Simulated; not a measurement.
Results of a calculation; reference values are marked as such.
Ag III, 45 electrons, occupied as [Kr] 4d9. Level of theory: Dirac Kohn-Sham, PBEsol, spin-unpolarised, spherical densities, point nucleus; open shells fill j = l - 1/2 first (a radial shooting solver on a logarithmic mesh with Libxc functionals).

Unscreened Slater integrals over Kohn-Sham orbitals (eV). Large and small components are both included. Empty in this configuration: 5s1/2.

F0(4d5/2,4d5/2): 18.783
F2(4d5/2,4d5/2): 9.3104
F4(4d5/2,4d5/2): 6.0695
F0(4d5/2,4d3/2): 18.900
F2(4d5/2,4d3/2): 9.3687
G2(4d5/2,4d3/2): 9.3637
G4(4d5/2,4d3/2): 6.1058
F0(4d5/2,4p3/2): 21.073
F2(4d5/2,4p3/2): 10.351
G1(4d5/2,4p3/2): 13.034
G3(4d5/2,4p3/2): 7.9521
F0(4d5/2,4p1/2): 21.311
G3(4d5/2,4p1/2): 7.8776
F0(4d5/2,5s1/2): 11.755
G2(4d5/2,5s1/2): 2.0330
F0(4d3/2,4d3/2): 19.018
F2(4d3/2,4d3/2): 9.4299
F0(4d3/2,4p3/2): 21.237
F2(4d3/2,4p3/2): 10.470
G1(4d3/2,4p3/2): 13.216
G3(4d3/2,4p3/2): 8.0675
F0(4d3/2,4p1/2): 21.481
G1(4d3/2,4p1/2): 13.130
F0(4d3/2,5s1/2): 11.779
G2(4d3/2,5s1/2): 1.9720
F0(4p3/2,4p3/2): 24.364
F2(4p3/2,4p3/2): 12.750
F0(4p3/2,4p1/2): 24.736
G2(4p3/2,4p1/2): 12.905
F0(4p3/2,5s1/2): 12.185
G1(4p3/2,5s1/2): 0.83497
F0(4p1/2,4p1/2): 25.130
F0(4p1/2,5s1/2): 12.225
G1(4p1/2,5s1/2): 0.79045
F0(5s1/2,5s1/2): 9.7274

Cost: the run behind this needed 0.19 s on one thread of Arm Neoverse N1. The host was shared with other jobs.
